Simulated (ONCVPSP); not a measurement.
**PBE ONCV dataset for Rb, scalar-relativistic all-electron reference.**

The input file (ONCVPSP 4.0.1):

```
# ATOM AND REFERENCE CONFIGURATION
# atsym  z   nc   nv     iexc    psfile
  Rb 37.00    6    3        4      upf
#
#   n    l    f
    1    0    2.00
    2    0    2.00
    2    1    6.00
    3    0    2.00
    3    1    6.00
    3    2   10.00
    4    0    2.00
    4    1    6.00
    5    0    1.00
#
# PSEUDOPOTENTIAL AND OPTIMIZATION
# lmax
    2
#
#   l,   rc,      ep,       ncon, nbas, qcut
    0    2.15    0.00    3    7    4.30
    1    2.45    0.00    3    7    6.80
    2    2.60    0.04    4    8    3.60
#
# LOCAL POTENTIAL
# lloc, lpopt,  rc(5),   dvloc0
    4    3    1.55    4.00
#
# VANDERBILT-KLEINMAN-BYLANDER PROJECTORs
# l, nproj, debl
    0    2    2.80
    1    2    3.50
    2    1    3.90
#
# MODEL CORE CHARGE
# icmod, fcfact, rcfact
    3    2.25    1.45
#
# LOG DERIVATIVE ANALYSIS
# epsh1, epsh2, depsh
   -3.00    5.00    0.02
#
# OUTPUT GRID
# rlmax, drl
    6.00    0.01
#
# TEST CONFIGURATIONS
# ncnf
    4
# nvcnf
#   n    l    f
    3
    4    0    2.00
    4    1    6.00
    5    0    0.00
#
    3
    4    0    2.00
    4    1    6.00
    5    0    0.50
#
    4
    4    0    2.00
    4    1    6.00
    5    0    0.00
    5    1    1.00
#
    3
    4    0    2.00
    4    1    5.00
    5    0    1.00
#
```

Command:

```bash
oncvpsp.x < Rb.dat > Rb.out
```

Output (shortened: citation, most of the input echo, consistency checks and plot data are left out):

```
ONCVPSP  (Optimized Norm-Conservinng Vanderbilt PSeudopotential)
scalar-relativistic version 4.0.1

#   n    l    f        energy (Ha)
    1    0    2.00    -5.5248264E+02
    2    0    2.00    -7.3801351E+01
    2    1    6.00    -6.5422763E+01
    3    0    2.00    -1.0951336E+01
    3    1    6.00    -8.2640281E+00
    3    2   10.00    -3.8205859E+00
    4    0    2.00    -1.1720689E+00
    4    1    6.00    -5.8667428E-01
    5    0    1.00    -8.2006474E-02

Reference configufation results
  iterations    26
  all-electron total energy (Ha)   -2.98119643D+03

Begin loop to  construct optimized pseudo wave functions
and semi-local pseudopoentials for all angular momenta

Calculating optimized projector #   1

 for l=   0

    Fraction of norm inside rc  0.902761
    Optimizing pswf for qcut=   4.30 a_B^-1,  ecut=   9.26 Ha
    Residual kinetic energy error=  6.31D-05 Ha

    Energy error per electron        Cutoff
         Ha          eV             Ha
         0.01000     0.27211        2.58
         0.00100     0.02721        6.58
         0.00010     0.00272        9.13
         0.00001     0.00027       31.32

Calculating optimized projector #   2

 for l=   0

    Fraction of norm inside rc  0.029626
    Optimizing pswf for qcut=   4.30 a_B^-1,  ecut=   9.26 Ha
    Residual kinetic energy error=  2.62D-05 Ha

    Energy error per electron        Cutoff
         Ha          eV             Ha
         0.01000     0.27211        1.59
         0.00100     0.02721        4.56
         0.00010     0.00272        8.00
         0.00001     0.00027       13.04

   Wellstate for l =  1  n =  7
     eigenvalue =   2.9133
     asymptotic potential =   3.4133
     half-point radius =  4.3206

Calculating optimized projector #   1

 for l=   1

    Fraction of norm inside rc  0.867758
    Optimizing pswf for qcut=   6.80 a_B^-1,  ecut=  23.12 Ha
    Residual kinetic energy error=  3.46D-09 Ha

    Energy error per electron        Cutoff
         Ha          eV             Ha
         0.01000     0.27211        4.80
         0.00100     0.02721        6.62
         0.00010     0.00272       12.84
         0.00001     0.00027       16.17

Calculating optimized projector #   2

 for l=   1

    Fraction of norm inside rc  0.172684
    Optimizing pswf for qcut=   6.80 a_B^-1,  ecut=  23.12 Ha
    Residual kinetic energy error=  1.79D-08 Ha

    Energy error per electron        Cutoff
         Ha          eV             Ha
         0.01000     0.27211        6.17
         0.00100     0.02721       11.79
         0.00010     0.00272       16.91
         0.00001     0.00027       19.18

   Wellstate for l =  2  n =  4
     eigenvalue =   0.0400
     asymptotic potential =   0.5400
     half-point radius = 10.4773

Calculating optimized projector #   1

 for l=   2

    Fraction of norm inside rc  0.232073
    Optimizing pswf for qcut=   3.59 a_B^-1,  ecut=   6.45 Ha
    Residual kinetic energy error=  5.84D-04 Ha

    Energy error per electron        Cutoff
         Ha          eV             Ha
         0.01000     0.27211        3.94
         0.00100     0.02721        5.98
         0.00010     0.00272       18.45
         0.00001     0.00027       33.57

Construct Vanderbilt / Kleinmman-Bylander projectors

B matrix Hermiticity error, ll=   0
   1   2    4.3478E-05

  Orthonormal projector coefficients  9.2597E-01 -6.1086E-01

B matrix Hermiticity error, ll=   1
   1   2    1.8583E-04

  Orthonormal projector coefficients -5.7843E-01  5.1883E-01

Model core correction analysis
  based on d2Exc/dn_idn_j

d2excae - all-electron derivatives

   -3.124851D-02   -2.650549D-02   -1.579378D-03
   -2.650562D-02   -2.561991D-02   -2.719769D-03
   -1.578225D-03   -2.716011D-03   -3.305254D-02

d2excps - pseudofunction derivatives with no core correction

   -3.945084D-02   -2.869280D-02   -2.162640D-03
   -2.869328D-02   -2.731604D-02   -2.880479D-03
   -2.162116D-03   -2.876743D-03   -3.308992D-02

rms 2nd derivative error    2.989976E-03

rmatch, rhocmatch    0.9926    3.9426

Teter function model core charge with specified parameters

d2excps - pseudofunction derivatives with core correction

   -3.015305D-02   -2.501443D-02   -1.627536D-03
   -2.501431D-02   -2.533797D-02   -2.678001D-03
   -1.626381D-03   -2.674242D-03   -3.305802D-02

rms 2nd derivative error    7.982566E-04

Pseudoatom total energy  -24.503349

Diagnostic tests using Vanderbilt-Kleinman-Bylander pseudopotentials
  1 or more projectors used as specified by nproj input data

   l    rcore       rmatch      e in        delta e   norm test  slope test

   0   2.1603477   2.2259406  -1.1720689   0.0000272   1.0001245   1.0001429
   0   2.1603477   2.2259406  -0.0820065   0.0000007   1.0000199   1.0000162

   1   2.4642186   2.5390377  -0.5866743  -0.0000013   1.0000395   1.0000419
   1   2.4642186   2.5390377   2.9133257   0.0000106   1.0000880   1.0000880

   2   2.6005252   2.6794828   0.0400000   0.0000007   1.0000007   1.0000007

 Testing for bound ghosts
   n   l    E NL Schr. Eq   E Basis Diag.   E Cutoff

   1   0       -1.172042       -1.172062     40.62
   2   0       -0.082006       -0.009462     40.62

   2   1       -0.586676       -0.586636     36.77

 Testing for highly-localized positive-energy ghosts
       l    <radius>/rc     E Basis Diag.   E Cutoff

Test configuration 0

   n   l     f        eae           eps        diff
   1   0  2.0000 -552.48263653
   2   0  2.0000  -73.80135132
   2   1  6.0000  -65.42276314
   3   0  2.0000  -10.95133622
   3   1  6.0000   -8.26402806
   3   2 10.0000   -3.82058588
   4   0  2.0000   -1.17206890   -1.17204166    2.72D-05
   4   1  6.0000   -0.58667428   -0.58667562   -1.33D-06
   5   0  1.0000   -0.08200647   -0.08200579    6.86D-07

    Total energies and differences
      AE_ref= -2.98119643D+03  AE_tst= -2.98119643D+03  dif=  0.00D+00
      PS_ref= -2.45033491D+01  PS_tst= -2.45033491D+01  dif=  2.13D-14
      PSP excitation error= -2.13D-14

Test configuration 1

   n   l     f        eae           eps        diff
   1   0  2.0000 -552.69541296
   2   0  2.0000  -74.01395381
   2   1  6.0000  -65.63535569
   3   0  2.0000  -11.16379316
   3   1  6.0000   -8.47646182
   3   2 10.0000   -4.03298005
   4   0  2.0000   -1.38291274   -1.38321068   -2.98D-04
   4   1  6.0000   -0.79564317   -0.79567365   -3.05D-05

    Total energies and differences
      AE_ref= -2.98119643D+03  AE_tst= -2.98104379D+03  dif=  1.53D-01
      PS_ref= -2.45033491D+01  PS_tst= -2.43506967D+01  dif=  1.53D-01
      PSP excitation error= -1.32D-05

Test configuration 2

   n   l     f        eae           eps        diff
   1   0  2.0000 -552.58119750
   2   0  2.0000  -73.89984079
   2   1  6.0000  -65.52125044
   3   0  2.0000  -11.04976564
   3   1  6.0000   -8.36244902
   3   2 10.0000   -3.91899164
   4   0  2.0000   -1.26989415   -1.26998207   -8.79D-05
   4   1  6.0000   -0.68387366   -0.68388148   -7.82D-06
   5   0  0.5000   -0.15144507   -0.15144942   -4.35D-06

    Total energies and differences
      AE_ref= -2.98119643D+03  AE_tst= -2.98113843D+03  dif=  5.80D-02
      PS_ref= -2.45033491D+01  PS_tst= -2.44453439D+01  dif=  5.80D-02
      PSP excitation error= -3.09D-06

Test configuration 3

   n   l     f        eae           eps        diff
   1   0  2.0000 -552.53605803
   2   0  2.0000  -73.85480499
   2   1  6.0000  -65.47618022
   3   0  2.0000  -11.00483281
   3   1  6.0000   -8.31750768
   3   2 10.0000   -3.87404476
   4   0  2.0000   -1.22503475   -1.22521269   -1.78D-04
   4   1  6.0000   -0.63853642   -0.63850507    3.13D-05
   5   1  1.0000   -0.04943380   -0.04943840   -4.59D-06

    Total energies and differences
      AE_ref= -2.98119643D+03  AE_tst= -2.98114058D+03  dif=  5.59D-02
      PS_ref= -2.45033491D+01  PS_tst= -2.44475084D+01  dif=  5.58D-02
      PSP excitation error=  1.69D-05

Test configuration 4

   n   l     f        eae           eps        diff
   1   0  2.0000 -552.95709456
   2   0  2.0000  -74.26964827
   2   1  6.0000  -65.89190292
   3   0  2.0000  -11.41407606
   3   1  6.0000   -8.72663289
   3   2 10.0000   -4.28259674
   4   0  2.0000   -1.58551016   -1.58763145   -2.12D-03
   4   1  5.0000   -0.97796556   -0.97823698   -2.71D-04
   5   0  1.0000   -0.29663479   -0.29667730   -4.25D-05

    Total energies and differences
      AE_ref= -2.98119643D+03  AE_tst= -2.98041955D+03  dif=  7.77D-01
      PS_ref= -2.45033491D+01  PS_tst= -2.37261659D+01  dif=  7.77D-01
      PSP excitation error= -3.00D-04
```

The run took about 3.2 s on one core of a shared server CPU.
